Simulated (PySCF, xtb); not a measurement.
Ga2(mu-H)2(F)4 (F4Ga2H2), SMILES [F][GaH][F].[F][GaH][F] (of the two monomers; the molecule is their bridged dimer), neutral, multiplicity 1.

xtb with GFN2-xTB at its own geometry gives an orbital gap of 6.62 eV and a dipole moment of 0.00 D.

Geometry: TPSSh-D3(BJ)/def2-SVP. The isomer is the one that the SMILES or the coordinates give; other isomers of the formula were not compared.

Task: What does PBE/def2-TZVP (PySCF) give? (An estimate is asked for; the answer gives what the named calculation found.)

Result: gap 6.85 eV (levels -8.66 and -1.81 eV), dipole 0.00 D.
